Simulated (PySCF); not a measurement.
C₃H₁₁AlO, charge -1, doublet, at the geometry of the source list (a state made from the parent by changing its charge; the spin is typed, not shown lowest); BLYP/6-31G in PySCF.

PySCF was given this input:
```python
from pyscf import gto, scf, dft

mol = gto.Mole()
mol.atom = '''
    Al    0.10960000   -0.11830000   -0.09920000
    C     1.11410000    1.39920000   -0.95560000
    H     1.80290000    1.01080000   -1.71340000
    H     1.74210000    1.95750000   -0.25210000
    H     0.49810000    2.14440000   -1.47530000
    C     1.07960000   -1.12560000    1.33950000
    H     1.43320000   -0.50290000    2.17090000
    H     1.97280000   -1.62070000    0.94490000
    H     0.47390000   -1.92070000    1.78840000
    C    -1.33550000   -1.05110000   -1.13940000
    H    -1.96270000   -0.38920000   -1.75070000
    H    -2.02020000   -1.64000000   -0.51910000
    H    -0.89510000   -1.76390000   -1.84420000
    O    -1.12560000    0.94590000    1.03830000
    H    -2.07790000    0.97520000    0.91980000
    H    -0.80930000    1.69930000    1.54730000
'''
mol.basis = '6-31g'
mol.charge = -1
mol.spin = 1
mol.verbose = 4
mol.build()

mf = dft.UKS(mol)
mf.xc = 'blyp'
mf.level_shift = 0.3
mf.max_cycle = 100
mf.kernel()
```

Q: Predict the main parts of the log of this PySCF run.

A: 
```
PySCF version 2.14.0

[INPUT] verbose = 4
[INPUT] num. atoms = 16
[INPUT] num. electrons = 51
[INPUT] charge = -1
[INPUT] spin (= nelec alpha-beta = 2S) = 1
[INPUT] symmetry False subgroup None
[INPUT] Mole.unit = angstrom
[INPUT] Symbol           X                Y                Z      unit          X                Y                Z       unit  Magmom
[...]
nuclear repulsion = 234.778291385202
number of shells = 49
number of NR pGTOs = 178
number of NR cGTOs = 71
basis = 6-31g
ecp = {}

******** <class 'pyscf.dft.uks.UKS'> ********
method = UKS
initial guess = minao
damping factor = 0
level_shift factor = 0.3
DIIS = <class 'pyscf.scf.diis.CDIIS'>
diis_start_cycle = 1
diis_space = 8
diis_damp = 0
SCF conv_tol = 1e-09
SCF conv_tol_grad = None
SCF max_cycles = 100
direct_scf = True
direct_scf_tol = 1e-13
number electrons alpha = 26  beta = 25
XC library pyscf.dft.libxc version 7.1.2
    S. Lehtola, C. Steigemann, M. J. T. Oliveira, and M. A. L. Marques,  SoftwareX 7, 1–5 (2018)
XC functionals = blyp
    A. D. Becke,  Phys. Rev. A 38, 3098 (1988)
    C. Lee, W. Yang, and R. G. Parr,  Phys. Rev. B 37, 785 (1988)
    B. Miehlich, A. Savin, H. Stoll, and H. Preuss,  Chem. Phys. Lett. 157, 200 (1989)
radial grids:
    Treutler-Ahlrichs [JCP 102, 346 (1995); DOI:10.1063/1.469408] (M4) radial grids

becke partition: Becke, JCP 88, 2547 (1988); DOI:10.1063/1.454033
pruning grids: <function nwchem_prune>
grids dens level: 3
symmetrized grids: False
atomic radii adjust function: <function treutler_atomic_radii_adjust>
small_rho_cutoff = 0
Set gradient conv threshold to 3.16228e-05
tot grids = 183504
init E= -438.298700933668

cycle= 1 E= -438.153712014847  delta_E= 0.145  |g|= 0.624  |ddm|=  3.5
cycle= 2 E= -438.2131800028  delta_E= -0.0595  |g|= 0.597  |ddm|= 1.64
cycle= 3 E= -438.343799040002  delta_E= -0.131  |g|= 0.167  |ddm|= 0.511
cycle= 4 E= -438.358559443651  delta_E= -0.0148  |g|= 0.0464  |ddm|= 0.221
cycle= 5 E= -438.359954993221  delta_E= -0.0014  |g|= 0.0114  |ddm|= 0.114
cycle= 6 E= -438.360201140327  delta_E= -0.000246  |g|= 0.00556  |ddm|= 0.0777
cycle= 7 E= -438.36032640071  delta_E= -0.000125  |g|= 0.00422  |ddm|= 0.062
cycle= 8 E= -438.36041628556  delta_E= -8.99e-05  |g|= 0.00369  |ddm|= 0.0535
cycle= 9 E= -438.360490661316  delta_E= -7.44e-05  |g|= 0.00335  |ddm|= 0.0506
cycle= 10 E= -438.360554647328  delta_E= -6.4e-05  |g|= 0.00314  |ddm|= 0.0477
cycle= 11 E= -438.360604249836  delta_E= -4.96e-05  |g|= 0.0036  |ddm|= 0.041
cycle= 12 E= -438.360650409673  delta_E= -4.62e-05  |g|= 0.00375  |ddm|= 0.0399
cycle= 13 E= -438.360690429936  delta_E= -4e-05  |g|= 0.004  |ddm|= 0.0375
cycle= 14 E= -438.360733890157  delta_E= -4.35e-05  |g|= 0.00342  |ddm|= 0.039
cycle= 15 E= -438.360769940837  delta_E= -3.61e-05  |g|= 0.00356  |ddm|= 0.0368
cycle= 16 E= -438.360788321807  delta_E= -1.84e-05  |g|= 0.00494  |ddm|= 0.0305
cycle= 17 E= -438.360806633587  delta_E= -1.83e-05  |g|= 0.00571  |ddm|= 0.0288
cycle= 18 E= -438.360836175877  delta_E= -2.95e-05  |g|= 0.00531  |ddm|= 0.03
cycle= 19 E= -438.360860756411  delta_E= -2.46e-05  |g|= 0.00534  |ddm|= 0.029
cycle= 20 E= -438.360890088413  delta_E= -2.93e-05  |g|= 0.00474  |ddm|= 0.0302
cycle= 21 E= -438.360916347763  delta_E= -2.63e-05  |g|= 0.00453  |ddm|= 0.03
cycle= 22 E= -438.360932832095  delta_E= -1.65e-05  |g|= 0.00526  |ddm|= 0.027
cycle= 23 E= -438.360958642425  delta_E= -2.58e-05  |g|= 0.00476  |ddm|= 0.0297
cycle= 24 E= -438.360982425663  delta_E= -2.38e-05  |g|= 0.00435  |ddm|= 0.029
cycle= 25 E= -438.360999042463  delta_E= -1.66e-05  |g|= 0.00469  |ddm|= 0.0265
cycle= 26 E= -438.361008625723  delta_E= -9.58e-06  |g|= 0.00554  |ddm|= 0.0242
cycle= 27 E= -438.3610277527  delta_E= -1.91e-05  |g|= 0.00534  |ddm|= 0.0255
cycle= 28 E= -438.361046040814  delta_E= -1.83e-05  |g|= 0.00515  |ddm|= 0.0254
cycle= 29 E= -438.361057082134  delta_E= -1.1e-05  |g|= 0.00567  |ddm|= 0.0242
cycle= 30 E= -438.361073740765  delta_E= -1.67e-05  |g|= 0.00561  |ddm|= 0.0249
[...]
cycle= 53 E= -438.361398707475  delta_E= -1.15e-05  |g|= 0.00153  |ddm|= 0.0234
cycle= 54 E= -438.361409584802  delta_E= -1.09e-05  |g|= 0.00162  |ddm|= 0.0232
cycle= 55 E= -438.361420442614  delta_E= -1.09e-05  |g|= 0.00173  |ddm|= 0.0232
cycle= 56 E= -438.361431145755  delta_E= -1.07e-05  |g|= 0.00194  |ddm|= 0.0238
cycle= 57 E= -438.361442446351  delta_E= -1.13e-05  |g|= 0.00191  |ddm|= 0.0234
cycle= 58 E= -438.361454202295  delta_E= -1.18e-05  |g|= 0.00156  |ddm|= 0.0228
cycle= 59 E= -438.361462836122  delta_E= -8.63e-06  |g|= 0.00257  |ddm|= 0.0258
cycle= 60 E= -438.361476223664  delta_E= -1.34e-05  |g|= 0.00198  |ddm|= 0.0237
cycle= 61 E= -438.36148656722  delta_E= -1.03e-05  |g|= 0.00236  |ddm|= 0.0256
cycle= 62 E= -438.361499725013  delta_E= -1.32e-05  |g|= 0.00183  |ddm|= 0.0238
cycle= 63 E= -438.361511553164  delta_E= -1.18e-05  |g|= 0.00157  |ddm|= 0.0234
cycle= 64 E= -438.361522034752  delta_E= -1.05e-05  |g|= 0.00188  |ddm|= 0.0245
cycle= 65 E= -438.361533933251  delta_E= -1.19e-05  |g|= 0.00148  |ddm|= 0.0228
cycle= 66 E= -438.361544811174  delta_E= -1.09e-05  |g|= 0.00138  |ddm|= 0.0227
cycle= 67 E= -438.36155542922  delta_E= -1.06e-05  |g|= 0.00131  |ddm|= 0.0224
cycle= 68 E= -438.36156584813  delta_E= -1.04e-05  |g|= 0.00127  |ddm|= 0.0221
cycle= 69 E= -438.36157630242  delta_E= -1.05e-05  |g|= 0.00132  |ddm|= 0.0227
cycle= 70 E= -438.361586786739  delta_E= -1.05e-05  |g|= 0.00131  |ddm|= 0.0223
cycle= 71 E= -438.36159725476  delta_E= -1.05e-05  |g|= 0.00141  |ddm|= 0.023
cycle= 72 E= -438.361607853131  delta_E= -1.06e-05  |g|= 0.00142  |ddm|= 0.0226
cycle= 73 E= -438.361618468783  delta_E= -1.06e-05  |g|= 0.00139  |ddm|= 0.0224
cycle= 74 E= -438.361626389195  delta_E= -7.92e-06  |g|= 0.00244  |ddm|= 0.0275
cycle= 75 E= -438.361637582013  delta_E= -1.12e-05  |g|= 0.00247  |ddm|= 0.0248
cycle= 76 E= -438.361650502336  delta_E= -1.29e-05  |g|= 0.00204  |ddm|= 0.0232
cycle= 77 E= -438.361662753908  delta_E= -1.23e-05  |g|= 0.00158  |ddm|= 0.0219
cycle= 78 E= -438.361671447528  delta_E= -8.69e-06  |g|= 0.00227  |ddm|= 0.0257
cycle= 79 E= -438.361683739374  delta_E= -1.23e-05  |g|= 0.00189  |ddm|= 0.0226
cycle= 80 E= -438.361688674539  delta_E= -4.94e-06  |g|= 0.00315  |ddm|= 0.028
cycle= 81 E= -438.361702176668  delta_E= -1.35e-05  |g|= 0.00269  |ddm|= 0.0233
cycle= 82 E= -438.361713661979  delta_E= -1.15e-05  |g|= 0.00255  |ddm|= 0.0233
cycle= 83 E= -438.361719696299  delta_E= -6.03e-06  |g|= 0.00335  |ddm|= 0.0261
cycle= 84 E= -438.361733773679  delta_E= -1.41e-05  |g|= 0.00278  |ddm|= 0.0227
cycle= 85 E= -438.361749487794  delta_E= -1.57e-05  |g|= 0.00141  |ddm|= 0.0194
cycle= 86 E= -438.361759069041  delta_E= -9.58e-06  |g|= 0.00138  |ddm|= 0.0206
cycle= 87 E= -438.361768045445  delta_E= -8.98e-06  |g|= 0.00149  |ddm|= 0.021
cycle= 88 E= -438.361775408437  delta_E= -7.36e-06  |g|= 0.00203  |ddm|= 0.0224
cycle= 89 E= -438.361784376222  delta_E= -8.97e-06  |g|= 0.00204  |ddm|= 0.021
cycle= 90 E= -438.361786079875  delta_E= -1.7e-06  |g|= 0.00335  |ddm|= 0.025
cycle= 91 E= -438.361803192955  delta_E= -1.71e-05  |g|= 0.00177  |ddm|= 0.0185
cycle= 92 E= -438.361801529857  delta_E= 1.66e-06  |g|= 0.0036  |ddm|= 0.0257
cycle= 93 E= -438.361795166858  delta_E= 6.36e-06  |g|= 0.00514  |ddm|= 0.0256
cycle= 94 E= -438.361826280482  delta_E= -3.11e-05  |g|= 0.00226  |ddm|= 0.0183
cycle= 95 E= -438.361837805457  delta_E= -1.15e-05  |g|= 0.0014  |ddm|= 0.0172
cycle= 96 E= -438.361846009598  delta_E= -8.2e-06  |g|= 0.00107  |ddm|= 0.0166
cycle= 97 E= -438.36184976633  delta_E= -3.76e-06  |g|= 0.00218  |ddm|= 0.022
cycle= 98 E= -438.361859178475  delta_E= -9.41e-06  |g|= 0.00145  |ddm|= 0.0165
cycle= 99 E= -438.361851267104  delta_E= 7.91e-06  |g|= 0.004  |ddm|= 0.0247
cycle= 100 E= -438.361857937247  delta_E= -6.67e-06  |g|= 0.00388  |ddm|= 0.0179
SCF not converged.
SCF energy = -438.361857937247 after 100 cycles  <S^2> = 0.75066077  2S+1 = 2.0006607
```

The run did not converge; its last values are not results.
